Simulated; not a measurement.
All-electron atom: the francium ion Fr70+ in [Ne] 3s2 3p5. All-electron calculation, scalar-relativistic Kohn-Sham, PBE, spin-polarised, spherical densities, point nucleus; open shells are filled with parallel spins first (spin-orbit coupling, left out, can overturn this in heavy ions). Program: a radial shooting solver on a logarithmic mesh with Libxc functionals.

Radial electron density D(r) = 4 pi r^2 rho(r):

r (bohr),D(r) (e/bohr),spin D(r)
0.00169,33.13,0.00149
0.001875,37.64,0.00219
0.002097,43.01,0.00327
0.002327,48.48,0.00470
0.002603,54.87,0.00689
0.002888,61.25,0.00977
0.003205,67.99,0.0138
0.003585,75.56,0.0198
0.003977,82.77,0.0277
0.004449,90.54,0.0395
0.004936,97.56,0.0547
0.005477,104.2,0.0753
0.006127,110.6,0.106
0.006798,115.6,0.144
0.007604,119.7,0.199
0.008437,122.1,0.267
0.009362,123.1,0.356
0.01047,122.4,0.479
0.01162,120.3,0.626
0.013,116.9,0.822
0.01442,113.2,1.05
0.016,109.7,1.31
0.0179,107.1,1.63
0.01986,106.6,1.97
0.02204,108.5,2.31
0.02465,113.7,2.66
0.02735,121.3,2.93
0.03059,131.3,3.11
0.03394,140.8,3.12
0.03766,148.6,2.94
0.04212,152.5,2.51
0.04674,150.3,1.91
0.05228,140.6,1.15
0.05801,125.6,0.489
0.06437,106.7,0.0560
0.072,85.98,0.0741
0.07989,69.89,0.698
0.08936,59.04,2.05
0.09915,55.73,3.79
0.11,57.42,5.66
0.1231,61.11,7.33
0.1365,62.43,8.15
0.1527,58.67,8.00
0.1695,50.04,6.97
0.188,38.19,5.39
0.2103,24.93,3.57
0.2334,14.65,2.12
0.261,7.059,1.03
0.2896,3.054,0.454
0.3214,1.116,0.168
0.3595,0.3069,0.0471
0.3989,0.07488,0.0117
0.4461,0.01274,0.00202
0.495,0.001901,0.000307

D(r) has 3 maxima, at r = 0.00944, 0.0428, 0.134 bohr, and minima at 0.0194, 0.0999 bohr, inside which lie 1.90, 10.43 electrons.

Cost: the run behind this needed 0.12 s of wall time on one thread (processor not recorded).
